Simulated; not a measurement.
C$_{6}$H$_{5}$CuO, charge +1, doublet (typed; the unrestricted solution is spin-contaminated), at the geometry of the source list (the multiplicity is a formal guess); HF/STO-3G.

The input:
Input:
```yaml
crystal:
  periodic: [false, false, false]
  atoms:
    - {symbol: Cu, position_ang: [0.52210000, 0.22760000, 0.87150000]}
    - {symbol: C, position_ang: [-1.36000000, -0.37300000, 0.03070000]}
    - {symbol: C, position_ang: [-0.37400000, -1.32420000, -0.31370000]}
    - {symbol: C, position_ang: [0.61420000, -0.67010000, -1.08020000]}
    - {symbol: C, position_ang: [0.23970000, 0.68570000, -1.21030000]}
    - {symbol: C, position_ang: [-0.97990000, 0.86930000, -0.52410000]}
    - {symbol: H, position_ang: [-2.27850000, -0.57650000, 0.55420000]}
    - {symbol: H, position_ang: [-0.41180000, -2.37850000, -0.09940000]}
    - {symbol: H, position_ang: [1.46170000, -1.13940000, -1.54970000]}
    - {symbol: H, position_ang: [0.75220000, 1.42950000, -1.79600000]}
    - {symbol: H, position_ang: [-1.55940000, 1.77620000, -0.49780000]}
    - {symbol: O, position_ang: [1.97340000, 0.86150000, 3.28510000]}
    - {symbol: C, position_ang: [1.40040000, 0.61180000, 2.32980000]}
basis:
  gaussian:
    orbitals: STO-3G
hamiltonian:
  xc: hf
total_charge: 1
magnetization: {spin_polarized: true, initial_magnetization: 1}
```

It wrote (shortened):

```
Functional definition: HF
723 factors; integrals over basis functions are off by at most 8.1e-4 eV
mean field evaluation 1: about -51972.5456 eV, gradient 3.1e2 eV
mean field evaluation 2: about -51973.0144 eV, gradient 3.1e2 eV
mean field evaluation 4: about -51411.2381 eV, gradient 2.1e2 eV
mean field evaluation 8: about -52280.0682 eV, gradient 1.6e1 eV
mean field evaluation 16: about -52284.0261 eV, gradient 2.1e0 eV
mean field evaluation 32: about -52286.1482 eV, gradient 1.2e-2 eV
mean field evaluation 64: about -52195.7814 eV, gradient 5.1e1 eV
mean field evaluation 96: about -52194.8980 eV, gradient 1.3e2 eV
mean field evaluation 128: about -52286.1342 eV, gradient 1.2e-2 eV
mean field evaluation 160: about -52281.4924 eV, gradient 3.3e-3 eV
mean field evaluation 192: about -52272.1948 eV, gradient 3.9e1 eV
mean field evaluation 224: about -52286.1416 eV, gradient 3.7e-1 eV
mean field evaluation 256: about -52029.4932 eV, gradient 1.8e2 eV
mean field evaluation 288: about -52285.7972 eV, gradient 3.3e-1 eV
mean field evaluation 320: about -52284.4585 eV, gradient 1.2e-2 eV
mean field evaluation 352: about -52274.8348 eV, gradient 8.1e0 eV
mean field evaluation 384: about -52286.1420 eV, gradient 1.4e-2 eV
mean field evaluation 416: about -52286.1434 eV, gradient 1.5e-2 eV
mean field evaluation 448: about -52285.1463 eV, gradient 5.8e0 eV
mean field evaluation 480: about -52286.1387 eV, gradient 1.1e-1 eV
mean field evaluation 512: about -52286.0682 eV, gradient 7.6e-1 eV
mean field evaluation 544: about -52284.1828 eV, gradient 7.7e0 eV
mean field evaluation 576: about -52276.1611 eV, gradient 5.8e0 eV
mean field evaluation 608: about -52276.6372 eV, gradient 8.6e0 eV
mean field evaluation 640: about -52278.0425 eV, gradient 4.2e0 eV
mean field evaluation 672: about -52275.5948 eV, gradient 1.4e1 eV
mean field evaluation 704: about -52278.2255 eV, gradient 6.5e0 eV
mean field evaluation 736: about -52282.1448 eV, gradient 4.0e-1 eV
mean field evaluation 768: about -52286.1379 eV, gradient 4.8e-1 eV
mean field evaluation 800: about -52286.0328 eV, gradient 1.4e0 eV
mean field -52286.14831727 eV, -1921.4805098353 hartree, gradient 1.4e-6 eV, S^2 1.739408; 15 other end points of the search recorded, 0 dependent functions left out
reference -52286.14831727 eV, -1921.4805098353 hartree; 39, 38 occupied and 19, 20 virtual orbitals, 723 factors
Total energy: -52286.14831727 eV, -1921.4805098353 hartree
```
